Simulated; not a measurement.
`[CH3][SnH2][Zn][F]` + CH₃SH → `C[S][Zn][F]` + `[CH3][SnH3]` at 600 K and 1 bar (cleavage of the Zn–Sn bond).

Isolated molecules relaxed with PBE0-D4/def2-TZVP; ΔE leaves out vibrations. CCSD(T)/CBS is the MP2 limit (def2-TZVPP, def2-QZVPP) plus CCSD(T) − MP2 in def2-TZVPP, frozen cores. This one scheme is used for every species. Elements past krypton have def2 core potentials. For Sn outer-core shells are correlated without core-valence functions, which leaves a few kJ/mol of doubt a bond. Scalar relativity is left out up to krypton. Each species was taken in one conformer, which may not be the lowest.

```json
{"species": "`[CH3][SnH2][Zn][F]`", "CCSD(T)/CBS energy (Eh)": "-2133.30421", "H − E (kJ/mol)": "198.5", "S (J/(mol·K))": "469.0"}
{"species": "CH₃SH", "CCSD(T)/CBS energy (Eh)": "-438.22835", "H − E (kJ/mol)": "152.3", "S (J/(mol·K))": "296.8"}
{"species": "`C[S][Zn][F]`", "CCSD(T)/CBS energy (Eh)": "-2315.86770", "H − E (kJ/mol)": "155.5", "S (J/(mol·K))": "404.0"}
{"species": "`[CH3][SnH3]`", "CCSD(T)/CBS energy (Eh)": "-255.66383", "H − E (kJ/mol)": "191.1", "S (J/(mol·K))": "350.4"}
```

H − E and S are ideal-gas, rigid-rotor, harmonic terms from PBE0-D4/def2-TZVP, for one conformer and one mirror image of each species. 1 Eh = 2625.50 kJ/mol, R = 8.31446 J/(mol·K).

Question: By hand: ΔE, ΔH, ΔS and ΔG.

Answer: ΔE = (-2315.86770) + (-255.66383) − (-2133.30421) − (-438.22835) = 0.00103 Eh = 2.7 kJ/mol. Δ(H − E) = 155.5 + 191.1 − 198.5 − 152.3 = -4.2, so ΔH = -1.5 kJ/mol. ΔS = 404.0 + 350.4 − 469.0 − 296.8 = -11.4 J/(mol·K). ΔG = -1.5 − 600 × (-11.4)/1000 = 5.3 kJ/mol.

Question: By hand: the equilibrium constant, and the temperature at which ΔG would vanish if ΔH and ΔS stayed fixed.

Answer: log₁₀ K = −ΔG/(RT ln 10) = -0.5. ΔG = 0 at ΔH/ΔS = 132 K, though so small a ΔH makes that figure unsure.

TΔS isn't small against ΔH here. The sign of ΔG lies within the doubt. A doubt of 5 kJ/mol in ΔE shifts log₁₀ K by 0.4 here. Other conformers and mirror images would add mixing entropy, several J/(mol·K) or more a flexible species. These are equilibria of isolated gas molecules and say nothing of rates. Largest T1 diagnostic: 0.015 (customary marks: 0.02 for closed shells, 0.045 for open ones).

Wall times of runs on species here (6 to 9 atoms): PBE0-D4/def2-TZVPP single point (4 runs), 0.35 to 2.5 s each on 2 to 4 threads; MP2/def2-QZVPP single point, 4.7 s on 2 threads; CCSD(T)/def2-TZVPP single point (2 runs), 1.4 to 12 s each on 2 to 4 threads; CCSD(T)/def2-QZVPP single point, 14 s on 4 threads; PBE0-D4/def2-TZVP relaxation (4 runs), 2.7 to 33 s each on 2 to 4 threads; PBE0-D4/def2-TZVP vibrational analysis (4 runs), 7.5 s to 1.7 min each on 2 to 4 threads. They ran on various Arm Neoverse and Intel Xeon processors (where recorded). Some hosts were shared with other jobs. The program was a development build.
